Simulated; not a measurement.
Ionisation ladder of berkelium, from Bk LXVII to Bk LXXXVIII. Each ion is in the ground configuration listed by NIST, and IE = E(next ion) - E(this ion). Calculated with a radial shooting solver on a logarithmic mesh with Libxc functionals: Dirac Kohn-Sham, exchange-only PBE, spin-unpolarised, spherical densities, finite nucleus; open shells fill j = l - 1/2 first; Fermi nuclear charge, rms radius 5.82 fm (estimated from 0.836 A^(1/3) + 0.57 fm).

species          configuration  IE, Delta-SCF (eV)  -e(HOMO) (eV)   HOMO
Bk LXVII     [Ar] 3d10 4s2 4p1                   ?         5006.1  4p1/2
Bk LXVIII        [Ar] 3d10 4s2              5296.2         5252.6  4s1/2
Bk LXIX          [Ar] 3d10 4s1              5384.1         5340.0  4s1/2
Bk LXX               [Ar] 3d10              8498.5         8407.6  3d5/2
Bk LXXI               [Ar] 3d9              8681.5         8589.8  3d5/2
Bk LXXII              [Ar] 3d8                   ?         8773.4  3d5/2
Bk LXXIII             [Ar] 3d7              9051.6         8958.5  3d5/2
Bk LXXIV              [Ar] 3d6              9238.7         9144.9  3d5/2
Bk LXXV               [Ar] 3d5              9427.2         9332.7  3d5/2
Bk LXXVI              [Ar] 3d4                   ?         9790.8  3d3/2
Bk LXXVII             [Ar] 3d3                   ?         9988.8  3d3/2
Bk LXXVIII            [Ar] 3d2             10288.5        10188.3  3d3/2
Bk LXXIX              [Ar] 3d1             10489.9        10389.0  3d3/2
Bk LXXX                   [Ar]             11043.0        10957.3  3p3/2
Bk LXXXI          [Ne] 3s2 3p5             11214.8        11128.9  3p3/2
Bk LXXXII         [Ne] 3s2 3p4             11386.9        11300.8  3p3/2
Bk LXXXIII        [Ne] 3s2 3p3             11559.0        11472.9  3p3/2
Bk LXXXIV         [Ne] 3s2 3p2             13143.5        13045.1  3p1/2
Bk LXXXV          [Ne] 3s2 3p1             13340.1        13241.8  3p1/2
Bk LXXXVI             [Ne] 3s2             13770.8        13681.3  3s1/2
Bk LXXXVII            [Ne] 3s1             13950.3        13860.3  3s1/2
Bk LXXXVIII               [Ne]               28448          28220  2p3/2

Estimate the withheld Delta-SCF values.

Answer. Bk LXVII: 5050.7 eV (NIST 5040); Bk LXXII: 8865.8 eV (NIST 8850); Bk LXXVI: 9889.7 eV (NIST 9880); Bk LXXVII: 10088.4 eV (NIST 10070).

Beside tabulated values, note that spin-unpolarised runs miss the spin-polarisation part of the exchange energy of open shells.

Cost: 23 timed runs behind this took 0.03 to 0.08 s of wall time each (median 0.06 s), on one thread (processor not recorded).
